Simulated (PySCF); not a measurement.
C2H5BF2, closed shell: at the start structure of a reaction step.

run.py

```python
import json, numpy as np
from pyscf import gto, scf, dft, mp, cc
EV, BOHR = 27.211386245988, 0.529177210903
mol = gto.M(atom="""
B -1.450035 0.366438 -1.056842
H -2.095115 -0.390368 -0.402079
F -0.834452 -0.038023 -2.148071
F -1.414878 1.650696 -0.768743
C 1.345726 0.177532 0.341914
C 0.606640 -0.652000 1.063435
H 1.895631 -0.161805 -0.528948
H 1.427041 1.229770 0.591238
H 0.526427 -1.704892 0.815159
H 0.057681 -0.313125 1.935458
""", basis="def2-tzvpp", charge=0, spin=0, max_memory=8670, verbose=0)
def mean_field(mol, dm=None):
    mf = dft.RKS(mol, xc="r2scan").density_fit()
    mf.conv_tol = 1e-9; mf.grids.level = 4
    mf.kernel(dm0=dm)
    if not mf.converged: mf = mf.newton().run(mf.mo_coeff, mf.mo_occ)
    assert mf.converged
    return mf
def d4(mol):
    from pyscf.dispersion.dftd4 import DFTD4Dispersion
    real = gto.M(atom=[(mol.atom_pure_symbol(i), mol.atom_coord(i)) for i in range(10)], unit='B', charge=mol.charge, spin=None, basis='def2-svp', verbose=0)
    r = DFTD4Dispersion(real, xc="r2scan", atm=True).get_dispersion(grad=True); return r["energy"], r["gradient"]
def energy_and_gradient(mol, dm=None):
    mf = mean_field(mol, dm); e, g = d4(mol)
    return mf, (mf.e_tot + e) * EV, (mf.nuc_grad_method().kernel()[:10] + g) * EV / BOHR
out = {}
mf = mean_field(mol); e = d4(mol)[0]
out.update(energy=(mf.e_tot + e) * EV, converged=True, dispersion=e * EV)
out['s2'] = mf.spin_square()[0]; out['nelec'] = mol.nelec
print(f"Total energy {out['energy']:.6f} eV, <S^2> {out['s2']:.4f}")
json.dump(out, open("out.json", "w"), default=float)
```

Command:

```bash
OMP_NUM_THREADS=4 python run.py
```

It printed (PySCF 2.14):

```
Total energy -8267.290102 eV, <S^2> 0.0000
```

Time: 54 s of wall clock on 4 CPU threads of an Intel Xeon; the host was shared. Peak host memory: 0.83 GiB.
